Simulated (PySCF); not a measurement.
**Electric properties by functional and basis**

C3H8N2Si.
SMILES: `N(/[H])=C/[SiH2]/C=N/C`

PySCF, dipoles from the SCF density, polarisabilities from static response with core orbitals frozen. One conformer (not necessarily the lowest) at the PBE0-D3(BJ)/def2-SVP geometry, without solvent, vibrations or thermal averaging.

The anisotropy is √(½[(α1 − α2)² + (α2 − α3)² + (α3 − α1)²]).

```json
{"level": "HF/def2-SVPD", "μ (D)": "2.701", "α (Å³)": "11.49", "anisotropy (Å³)": "5.89"}
{"level": "PBE0/6-31+G*", "μ (D)": "2.658", "α (Å³)": "11.80", "anisotropy (Å³)": "6.65"}
{"level": "PBE0/aug-cc-pVDZ", "μ (D)": "2.453", "α (Å³)": "12.83", "anisotropy (Å³)": "6.68"}
{"level": "PBE0/def2-TZVP", "μ (D)": "2.441", "α (Å³)": "12.05", "anisotropy (Å³)": "6.65"}
{"level": "PBE0/def2-TZVPD", "μ (D)": "2.452", "α (Å³)": "12.74", "anisotropy (Å³)": "6.65"}
```

The dipole runs from 2.44 D (PBE0/def2-TZVP) to 2.70 D (HF/def2-SVPD). No reference polarisability is at hand; against PBE0 in the largest diffuse basis at hand (def2-TZVPD) the other PBE0 rows deviate by 6-31+G* -7%, aug-cc-pVDZ +1%, def2-TZVP -5%. With PBE0 the polarisability is 12.05 Å³ without diffuse functions (def2-TZVP) and 12.45 Å³ with them (mean of 6-31+G*, aug-cc-pVDZ and def2-TZVPD).

Wall times with 14 atoms in the input: TDDFT PBE0/6-31+G*, 15 s; TDDFT PBE0/aug-cc-pVDZ, 28 s; TDDFT HF/def2-SVPD, 29 s; TDDFT PBE0/def2-TZVP, 32 s; TDDFT PBE0/def2-TZVPD, 55 s. They ran on one thread of Arm Neoverse V2. Each time covers all that its run computed. The hosts were shared with other jobs.
